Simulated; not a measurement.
Rg I, 111 electrons, occupied as [Rn] 5f14 6d10 7s0.5 7p0.5 (fractional occupations, a model configuration).

All-electron calculation, Dirac Kohn-Sham, exchange-only PBE, spin-unpolarised, spherical densities, finite nucleus; open shells fill j = l - 1/2 first; Fermi nuclear charge, rms radius 6.05 fm (estimated from 0.836 A^(1/3) + 0.57 fm). Program: a radial shooting solver on a logarithmic mesh with Libxc functionals.

Energy parts (hartree):
| part | energy |
|---|---|
| total | -46190.0311 |
| kinetic | 65256.6448 |
| electron-nucleus | -127304.6393 |
| Hartree | 16540.9634 |
| exchange | -683.0001 |

Orbitals (lengths in bohr, moments of r in powers of bohr; r(90%) holds 90 % of the orbital's charge):
orbital  occ.  eigenvalue (hartree)  r(90%)
1s1/2       2             -6861.594  0.0190
2s1/2       2             -1387.481  0.0662
2p1/2       2             -1352.187  0.0559
2p3/2       4             -973.7011  0.0735
3s1/2       2             -370.4073   0.162
3p1/2       2             -352.9326   0.154
3p3/2       4             -261.6579   0.186
3d3/2       4             -233.9936   0.165
3d5/2       6             -218.2097   0.173
4s1/2       2             -104.9164   0.334
4p1/2       2             -96.34656   0.332
4p3/2       4             -70.45599   0.391
4d3/2       4             -57.04873   0.388
4d5/2       6             -52.82453   0.404
4f5/2       6             -35.21678   0.387
4f7/2       8             -33.97932   0.394
5s1/2       2             -26.70298   0.651
5p1/2       2             -22.88813   0.667
5p3/2       4             -15.54205   0.786
5d3/2       4              -9.96807   0.849
5d5/2       6              -8.92231   0.886
6s1/2       2              -4.57457    1.34
6p1/2       2              -3.22778    1.46
5f5/2       6              -2.39433    1.09
5f7/2       8              -2.18036    1.12
6p3/2       4              -1.76033    1.82
7s1/2     0.5              -0.29781    3.86
6d3/2       4              -0.29015    2.71
6d5/2       6              -0.18990    3.05
7p1/2     0.5              -0.08104    5.93
7p3/2       0              -0.02461    9.75

The highest occupied level is 7p1/2 at -2.205 eV. The density falls to 0.001 e/bohr^3 at r = 4.53 bohr. Summed over all electrons, <r^2> = 83.82 bohr^2, which gives a Langevin (diamagnetic) susceptibility term of -66.4 x 10^-6 cm^3/mol. The electron density at the nucleus is 3.199e+07 e/bohr^3.

Timing: the calculation behind this took 0.18 s of wall time on one thread (processor not recorded).
